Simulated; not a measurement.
Computed with an electronic-structure code on PBE0-D4/def2-TZVP structures; ΔE is electronic, products minus reactants. CCSD(T)/CBS is the MP2 limit (def2-TZVPP, def2-QZVPP) plus CCSD(T) − MP2 in def2-TZVPP, frozen cores. This one scheme is used for every species. For Ge outer-core shells are correlated without core-valence functions, which leaves a few kJ/mol of doubt a bond. Scalar relativity is left out up to krypton. One conformer a species, not always the lowest.

Reaction (cleavage of the Si–Al bond): `[F][Al]([SiH3])[SH]` + `N[CH2][GeH3]` → `[SiH3]N[CH2][GeH3]` + `[F][AlH][SH]`

```tsv
level	ΔE (kJ/mol)
MP2/def2-SVP	-39.3
CCSD/CBS(def2)	-36.9
```

Question: What does CCSD(T)/CBS give? (An estimate is asked.)

Answer: the program gave: -35.5 kJ/mol. The listed levels differ from it by -3.8, -1.4 kJ/mol.

Largest T1 diagnostic among the species: 0.013.

The D4 term adds −4.1 kJ/mol with B3LYP and −2.2 kJ/mol with PBE0; it sums over pairs of atoms, weighted by their polarisabilities, and B3LYP, whose exchange is more repulsive, gets the larger term. Leaving LDA and LC-ωPBE aside and taking each functional with its dispersion term where it has one, the values, not all of them listed here, spread over 24.3 kJ/mol, from BHLYP-D4 to PBE-D4. LDA lies −8.1 kJ/mol from PBE without D4. From BLYP to BHLYP (50 % exact exchange), in def2-TZVPP and without D4, ΔE moves by −11.8 kJ/mol.

B3LYP here is the variant with VWN-RPA as its local correlation; programs differ in this.

CCSD(T)/CBS has its own doubt, a few kJ/mol and more with outer-core shells, so smaller differences from it don't rank the levels.

Wall-clock times of runs on species here (5 to 13 atoms): PBE-D4/def2-TZVPP single point (4 runs), 0.95 to 3.4 s each on 2 to 4 threads; LC-wPBE/def2-TZVPP single point (3 runs), 1.4 to 2.8 s each on 2 to 4 threads; PBE0-D4/def2-TZVP relaxation (4 runs), 21 to 52 s each on 2 to 4 threads; CCSD(T)/def2-QZVPP single point, 4.3 min on 2 threads. They ran on various AMD EPYC, Arm Neoverse and Intel Xeon processors (where recorded). Some hosts were shared, and the program was a development build.
